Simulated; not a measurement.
CH4F2OSi2, SMILES `FC1(F)O[SiH2][SiH2]1` at its PBE0-D4/def2-TZVP geometry, where that method's forces vanish. Charge 0, multiplicity 1.

| atom | x (Å) | y (Å) | z (Å) |
| --- | --- | --- | --- |
| F1 | -0.110 | 1.668 | 1.546 |
| C2 | -0.561 | 0.918 | 0.514 |
| F3 | -1.846 | 1.294 | 0.316 |
| O4 | 0.174 | 1.222 | -0.615 |
| Si5 | 0.876 | -0.217 | -1.172 |
| Si6 | -0.266 | -1.015 | 0.684 |
| H7 | 2.356 | -0.118 | -1.166 |
| H8 | 0.408 | -0.536 | -2.543 |
| H9 | -1.500 | -1.820 | 0.521 |
| H10 | 0.470 | -1.396 | 1.914 |

Q: For each bond, give half the difference of the two atoms' forces along it (eV/Å; positive pushes the atoms apart) under PBE-D4, r2SCAN-D4, B3LYP-D4, ωB97M-V in def2-TZVPP. (Best estimate.)

A: the program gave:
```
   bond  length (Å)  PBE-D4  r2SCAN-D4  B3LYP-D4  ωB97M-V
  F1–C2       1.353    0.54       0.29      0.30     0.21
  C2–F3       1.353    0.54       0.29      0.30     0.21
  C2–O4       1.381    0.35       0.25      0.16     0.13
 C2–Si6       1.963   -0.19      -0.17     -0.06    -0.17
 O4–Si5       1.695    0.33       0.06      0.10     0.06
Si5–Si6       2.321    0.01       0.05      0.22     0.12
 Si5–H7       1.483    0.03      -0.03     -0.14    -0.14
 Si5–H8       1.483    0.03      -0.03     -0.14    -0.14
 Si6–H9       1.483    0.06      -0.03     -0.11    -0.11
Si6–H10       1.483    0.06      -0.03     -0.11    -0.11
```

B3LYP here is the variant with VWN-RPA as its local correlation; programs differ in this.

Wall-clock times of runs on this molecule (10 atoms): PBE-D4/def2-TZVPP single point, 2.9 s; PBE0-D4/def2-TZVPP single point, 3.8 s; B3LYP-D4/def2-TZVPP single point, 6 s; r2SCAN-D4/def2-TZVPP single point, 6 s; wB97M-V/def2-TZVPP single point, 14 s; PBE0-D4/def2-TZVP relaxation, 40 s. They ran on 4 threads of Arm Neoverse V1. The hosts were shared, so the times are rough. The program was a development build.
